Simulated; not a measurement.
`C[SiH2]C1[SiH2][SiH2]1` → `CC1[SiH2][SiH2]1` + `[SiH2]`  (silylene formation by 1,1-elimination)

Calculated with an electronic-structure code (gas phase, PBE0-D4/def2-TZVP geometries, no zero-point term in ΔE). CCSD(T)/CBS adds triple-zeta CCSD(T) − MP2 to the extrapolated MP2 energy (def2 sets, frozen cores). This one scheme is used for every species. Functionals use def2-TZVPP. B3LYP here is the variant with VWN-RPA as its local correlation; programs differ in this. One conformer a species, not always the lowest. Close contacts that the SMILES don't draw, and that count in the energies: H···Si 1.62 Å in `C[SiH2]C1[SiH2][SiH2]1`.

| level | ΔE (kJ/mol) | difference from CCSD(T)/CBS |
| --- | --- | --- |
| PBE-D4 | 277.3 | 4.3 |
| ωB97M-V | 277.9 | 4.9 |
| B2PLYP | 260.7 | -12.3 |
| PBE | 262.9 | -10.1 |
| PBE0 | 270.1 | -2.9 |
| B3LYP | 244.1 | -28.9 |
| SCS-MP2/def2-TZVPP | 269.0 | -4.0 |
| MP2/def2-QZVPP | 291.2 | 18.2 |
| SCS-MP2/def2-QZVPP | 272.8 | -0.2 |
| CCSD/CBS(def2) | 265.4 | -7.6 |
| CCSD(T)/CBS | 273.0 | 0 |

Largest T1 diagnostic among the species: 0.014.

The D4 term adds +23.4 kJ/mol with B3LYP and +12.7 kJ/mol with PBE0; it sums over pairs of atoms, weighted by their polarisabilities, and B3LYP, whose exchange is more repulsive, gets the larger term. In def2-TZVPP, CCSD(T) changes the Hartree–Fock value by +36.9 kJ/mol (the triples alone add +7.6 kJ/mol) and MP2 changes it by +57.6 kJ/mol. From PBE to PBE0 (25 % exact exchange), in def2-TZVPP and without D4, ΔE moves by +7.2 kJ/mol.

CCSD(T)/CBS has its own doubt, a few kJ/mol and more with outer-core shells, so smaller differences from it don't rank the levels.

Wall-clock times of runs on species here (3 to 15 atoms): B97M-V/def2-TZVPP single point, 0.65 s on 2 threads; PBE0-D4/def2-TZVP relaxation (3 runs), 1.3 to 29 s each on 2 to 4 threads, plus one NVIDIA H100 GPU for one of the runs. They ran on AMD EPYC 7R13 or AMD EPYC 7R43 (where recorded). Some hosts and some GPUs were shared with other jobs. The program was a development build.
